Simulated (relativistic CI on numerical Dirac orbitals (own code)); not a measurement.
# Calculated levels, No XXXIII

Calculated at this level of theory: Dirac-Coulomb-Breit CI, separate exchange-only KLI orbitals for each configuration, model QED, unscaled Slater integrals (own radial code, finite nucleus).

CI space (outside the closed core [Kr] 4d10 4f14): 5s2.5p6.5d2, 5s2.5p6.5d.5f, 5s2.5p5.5d3, 5s2.5p6.5d.5g, 5s2.5p6.5d.6s, 5s.5p6.5d3, 5s2.5p5.5d2.5f, 5s2.5p6.5f.6s, 5s2.5p6.5d.6p, 5s2.5p5.5d2.5g, 5s.5p6.5d2.5f, 5s2.5p6.6s.6p, 5s2.5p6.5d.6d, 5s2.5p6.5f.5g, 5s2.5p5.5d2.6s, 5s.5p6.5d2.5g, 5s2.5p6.5d.6f, 5s2.5p6.5g.6p, 5s2.5p6.5d.7s, 5s2.5p5.5d2.6p, 5s2.5p6.5f2, 5s2.5p5.5f3, 5s2.5p6.5g2, 5s2.5p5.5f.5g2, 5s2.5p6.6s2, 5s2.5p5.5f.6s2, 5p6.5d4, 5p5.5d5, 5p5.5d4.5f, 5s2.5p6.5f.6p, 5s2.5p5.5f2.6p, 5s2.5p6.5g.6s, 5s2.5p5.5f.5g.6s, 5s2.5p6.6p2, 5s2.5p5.5f.6p2. Double excitations out of closed p, d and f shells are left out; levels of such configurations are missing from the list, as are those of other unlisted configurations, and high levels can miss mixing partners. These lack a partner that the ground configuration has and come out too high: 5s2.5p5.5d2.5g, 5s.5p6.5d2.5f, 5s2.5p5.5d2.6s, 5s.5p6.5d2.5g, 5s2.5p5.5d2.6p.

The lowest level is 5s2.5p6.5d2 3F_2, with 72 % of that term; Hund's rules for 5s2.5p6.5d2 give 3F with J = 2, in agreement.

| No. | Configuration | Term | J | E (eV) | % | Landé g | jj configuration (%) |
| --- | --- | --- | --- | --- | --- | --- | --- |
| 1 | 5s2.5p6.5d2 | 3F | 2 | 0.000 | 72 | 0.770 | 5d3/2^2 (99) |
| 2 | 5s2.5p6.5d2 | 3P | 0 | 6.291 | 69 |  | 5d3/2^2 (98) |
| 3 | 5s2.5p6.5d2 | 3F | 3 | 21.492 | 99 | 1.080 | 5d3/2 5d5/2 (99) |
| 4 | 5s2.5p6.5d2 | 3P | 2 | 24.295 | 49 | 1.176 | 5d3/2 5d5/2 (99) |
| 5 | 5s2.5p6.5d2 | 3P | 1 | 25.271 | 99 | 1.498 | 5d3/2 5d5/2 (99) |
| 6 | 5s2.5p6.5d2 | 1G | 4 | 25.383 | 71 | 1.069 | 5d3/2 5d5/2 (98) |
| 7 | 5s2.5p6.5d2 | 3F | 4 | 45.294 | 71 | 1.175 | 5d5/2^2 (98) |
| 8 | 5s2.5p6.5d2 | 1D | 2 | 47.482 | 47 | 1.211 | 5d5/2^2 (99) |
| 9 | 5s2.5p6.5d2 | 1S | 0 | 54.554 | 70 |  | 5d5/2^2 (98) |
| 10 | 5s2.5p5.5d3 | 3D° | 2 | 133.066 | 27 | 1.108 | 5p3/2^3 5d3/2^3 (96) |
| 11 | 5s2.5p5.5d3 | 5D° | 1 | 134.596 | 29 | 1.013 | 5p3/2^3 5d3/2^3 (92) |
| 12 | 5s2.5p5.5d3 | 5D° | 0 | 135.623 | 51 |  | 5p3/2^3 5d3/2^3 (96) |
| 13 | 5s2.5p5.5d3 | 3F° | 3 | 136.857 | 25 | 1.070 | 5p3/2^3 5d3/2^3 (97) |
| 14 | 5s2.5p5.5d3 | 5F° | 3 | 151.343 | 37 | 1.294 | 5p3/2^3 5d3/2^2 5d5/2 (96) |
| 15 | 5s2.5p5.5d3 | 5S° | 2 | 153.086 | 30 | 1.586 | 5p3/2^3 5d3/2^2 5d5/2 (96) |
| 16 | 5s2.5p5.5d3 | 5G° | 4 | 153.388 | 31 | 1.203 | 5p3/2^3 5d3/2^2 5d5/2 (97) |
| 17 | 5s2.5p5.5d3 | 3F° | 2 | 154.965 | 39 | 1.059 | 5p3/2^3 5d3/2^2 5d5/2 (95) |
| 18 | 5s2.5p5.5d3 | 5D° | 1 | 155.485 | 40 | 0.979 | 5p3/2^3 5d3/2^2 5d5/2 (97) |
| 19 | 5s2.5p5.5d3 | 3G° | 5 | 156.159 | 31 | 1.159 | 5p3/2^3 5d3/2^2 5d5/2 (96) |
| 20 | 5s2.5p5.5d3 | 3P° | 0 | 156.392 | 40 |  | 5p3/2^3 5d3/2^2 5d5/2 (94) |
| 21 | 5s2.5p5.5d3 | 3G° | 3 | 156.483 | 44 | 1.016 | 5p3/2^3 5d3/2^2 5d5/2 (96) |
| 22 | 5s2.5p5.5d3 | 3F° | 4 | 156.590 | 31 | 1.109 | 5p3/2^3 5d3/2^2 5d5/2 (97) |
| 23 | 5s2.5p5.5d3 | 3H° | 6 | 156.892 | 44 | 1.122 | 5p3/2^3 5d3/2^2 5d5/2 (98) |
| 24 | 5s2.5p5.5d3 | 3G° | 4 | 159.107 | 31 | 1.103 | 5p3/2^3 5d3/2^2 5d5/2 (97) |
| 25 | 5s2.5p5.5d3 | 3D° | 2 | 159.519 | 32 | 1.203 | 5p3/2^3 5d3/2^2 5d5/2 (96) |
| 26 | 5s2.5p5.5d3 | 3S° | 1 | 159.544 | 33 | 1.631 | 5p3/2^3 5d3/2^2 5d5/2 (97) |
| 27 | 5s2.5p5.5d3 | 3G° | 3 | 159.881 | 26 | 1.161 | 5p3/2^3 5d3/2^2 5d5/2 (95) |
| 28 | 5s2.5p5.5d3 | 3G° | 5 | 162.342 | 32 | 1.082 | 5p3/2^3 5d3/2^2 5d5/2 (97) |
| 29 | 5s2.5p5.5d3 | 3F° | 4 | 164.177 | 33 | 1.211 | 5p3/2^3 5d3/2^2 5d5/2 (94) |
| 30 | 5s2.5p5.5d3 | 3P° | 2 | 165.430 | 34 | 1.260 | 5p3/2^3 5d3/2^2 5d5/2 (95) |
| 31 | 5s2.5p5.5d3 | 3G° | 3 | 166.008 | 53 | 0.858 | 5p3/2^3 5d3/2^2 5d5/2 (74) |
| 32 | 5s2.5p5.5d3 | 3D° | 3 | 168.945 | 40 | 1.231 | 5p3/2^3 5d3/2^2 5d5/2 (92) |
| 33 | 5s2.5p5.5d3 | 3F° | 2 | 169.848 | 41 | 0.832 | 5p3/2^3 5d3/2^2 5d5/2 (77) |
| 34 | 5s2.5p5.5d3 | 3D° | 1 | 173.082 | 33 | 0.818 | 5p3/2^3 5d3/2^2 5d5/2 (90) |
| 35 | 5s2.5p5.5d3 | 5F° | 4 | 173.697 | 26 | 1.249 | 5p3/2^3 5d3/2 5d5/2^2 (96) |
| 36 | 5s2.5p5.5d3 | 3D° | 2 | 175.229 | 30 | 1.272 | 5p3/2^3 5d3/2 5d5/2^2 (97) |
| 37 | 5s2.5p5.5d3 | 3D° | 1 | 175.286 | 41 | 0.862 | 5p3/2^3 5d3/2^2 5d5/2 (68) |
| 38 | 5s2.5p5.5d3 | 5G° | 5 | 175.576 | 39 | 1.218 | 5p3/2^3 5d3/2 5d5/2^2 (94) |
| 39 | 5s2.5p5.5d3 | 5G° | 6 | 177.117 | 51 | 1.187 | 5p3/2^3 5d3/2 5d5/2^2 (97) |
| 40 | 5s2.5p5.5d3 | 5D° | 3 | 178.370 | 21 | 1.175 | 5p3/2^3 5d3/2 5d5/2^2 (94) |
| 41 | 5s2.5p5.5d3 | 3D° | 2 | 178.411 | 33 | 1.285 | 5p3/2^3 5d3/2 5d5/2^2 (93) |
| 42 | 5s2.5p5.5d3 | 3P° | 1 | 178.831 | 61 | 1.461 | 5p3/2^3 5d3/2 5d5/2^2 (94) |
| 43 | 5s2.5p5.5d3 | 3G° | 4 | 179.076 | 33 | 1.166 | 5p3/2^3 5d3/2 5d5/2^2 (95) |
| 44 | 5s2.5p5.5d3 | 3I° | 7 | 179.458 | 100 | 1.140 | 5p3/2^3 5d3/2 5d5/2^2 (100) |
| 45 | 5s2.5p5.5d3 | 3G° | 5 | 179.489 | 36 | 1.158 | 5p3/2^3 5d3/2 5d5/2^2 (96) |

Energies count from the lowest computed level; ° marks odd parity. Filled j subshells are mostly left out of the jj labels.

The mean weight of the leading LS term, summed over parents, in these 45 levels is 45 %, and that of the leading jj configuration (from the same eigenvectors) 95 %, so jj coupling describes them better and the LS labels are nominal.

At this charge energies of transitions that change n are usually good to better than 1 %, and those within a shell (Δn = 0) to a few per cent. Terms inside the open d or f shell come out 10 to 20 % too wide with unscaled integrals.

LS names give the leading component of a level, which can be under half, so a name can repeat, a term be missing and a line seem to break the LS rules.

Cost: the calculation behind this took 6.9 s of wall time on one thread of Intel Xeon 6975P-C (Granite Rapids). The host was shared with other jobs, which can slow a run.
